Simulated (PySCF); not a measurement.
Finite-field polarisability of Pb⁻ (lead, charge -1)

[Xe] 4f14 5d10 6s2 6p3, high-spin 4S determinant. All numbers are calculated (PySCF 2.14, scalar relativity through the core potential, in aug-cc-pVQZ-PP with ECP60MDF (7s7p5d3f2g, 92 functions)). Frozen: 5s2 5p6 5d10. Energy changes in a uniform field (μhartree):

```json
{"axis": "x", "F (au)": "0.00099", "HF": "-100.487", "MP2": "-99.748", "CCSD": "-102.002", "CCSD(T)": "-102.915"}
{"axis": "x", "F (au)": "0.00198", "HF": "-403.196", "MP2": "-399.994", "CCSD": "-409.111", "CCSD(T)": "-412.759"}
```

Derive α along x at CCSD(T) from the two fields.

With ΔE = −αF²/2 − γF⁴/24, α = −(16 ΔE(F) − ΔE(2F))/(6F²) = 209.8 bohr³.

And the mean polarisability at each level?

HF 204.8, MP2 203.4, CCSD 208.0, CCSD(T) 209.8 bohr³.

The polarisability of an anion needs two sets of diffuse s and p functions; this basis lacks them, so these values show the method and not the converged property.

Spin-orbit coupling is strong in this species (close to jj coupling), so the high-spin LS determinant is a model state, not a physical level.
